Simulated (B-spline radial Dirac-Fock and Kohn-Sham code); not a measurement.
**Electron momentum distribution of At⁶⁶⁺: Compton profiles**

System: At⁶⁶⁺ in the configuration [Ar] 3d1.

Method: the impulse approximation on relativistic Hartree-Fock (Dirac-Fock) wave functions, averaged over the configuration. Computed with a radial atomic solver. pz is in atomic units of momentum; subshell profiles are per electron, for a selection of subshells; open shells are spread over both j values by their weights.

```
 pz   J total  J 1s1/2   J 3p3/2   J 3d3/2   J 3d5/2
  5    0.4791  0.00831    0.0362    0.0244    0.0250
  7    0.4275  0.00824    0.0325    0.0242    0.0248
 10    0.3377  0.00810    0.0234    0.0230    0.0234
 15    0.2118  0.00777   0.00873    0.0177    0.0177
 20    0.1418  0.00735   0.00285    0.0110    0.0107
 30   0.07757  0.00631   0.00193   0.00292   0.00266
 40   0.04356  0.00518   0.00129  0.000693  0.000590
 60   0.01561  0.00320  0.000296  5.20e-05  3.87e-05
100  0.003566  0.00111  1.84e-05  1.18e-06    < 1e-6
```

Question: What is the peak value J(0), and which subshell contributes most to it?

Answer: J(0) = 0.5373. The 3p3/2 subshell gives the largest part, 28 %.

Mean momentum ⟨p⟩ by subshell (a.u.): 1s1/2 96.3, 2s1/2 34.7, 2p1/2 45.2, 2p3/2 38.1, 3s1/2 18.8, 3p1/2 22.2, 3p3/2 20.1, 3d3/2 24.0, 3d5/2 23.3.
